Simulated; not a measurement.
Consider the formal hydrolysis of a C–O bond: `BOC(C)[SiH3]` + H₂O → `CC(O)[SiH3]` + `BO`.

Gas-phase electronic energies from the program, PBE0-D4/def2-TZVP geometries. CCSD(T)/CBS adds triple-zeta CCSD(T) − MP2 to the extrapolated MP2 energy (def2 sets, frozen cores). This one scheme is used for every species. Functionals use def2-TZVPP. Each species was taken in one conformer, which may not be the lowest.

```json
{"level": "PBE-D4", "ΔE (kJ/mol)": "7.9"}
{"level": "PBE0-D4", "ΔE (kJ/mol)": "7.1"}
{"level": "CCSD/def2-TZVPP", "ΔE (kJ/mol)": "7.6"}
{"level": "CCSD/CBS(def2)", "ΔE (kJ/mol)": "9.9"}
```

Question: What does CCSD(T)/CBS give? (Estimate.)

Answer: Computed: +11.5 kJ/mol. The listed levels differ from it by -3.6, -4.4, -3.9, -1.6 kJ/mol.

Largest T1 diagnostic among the species: 0.014.

In def2-TZVPP, CCSD(T) changes the Hartree–Fock value by +8.8 kJ/mol (the triples alone add +1.6 kJ/mol) and MP2 changes it by +9.9 kJ/mol. The D4 term adds +5.6 kJ/mol with B3LYP and +3.3 kJ/mol with PBE0; it sums over pairs of atoms, weighted by their polarisabilities, and B3LYP, whose exchange is more repulsive, gets the larger term.

B3LYP here is the variant with VWN-RPA as its local correlation; programs differ in this.

CCSD(T)/CBS has its own doubt, a few kJ/mol and more with outer-core shells, so smaller differences from it don't rank the levels.

Wall-clock times of runs on species here (3 to 14 atoms): PBE0-D4/def2-TZVPP single point (4 runs), 0.2 to 2.9 s each; CCSD(T)/def2-TZVPP single point (4 runs), 0.3 s to 3.6 min each. They ran on 2 to 4 threads of Arm Neoverse V2 or Intel Xeon Platinum 8259CL (where recorded). Some hosts were shared, and the program was a development build.
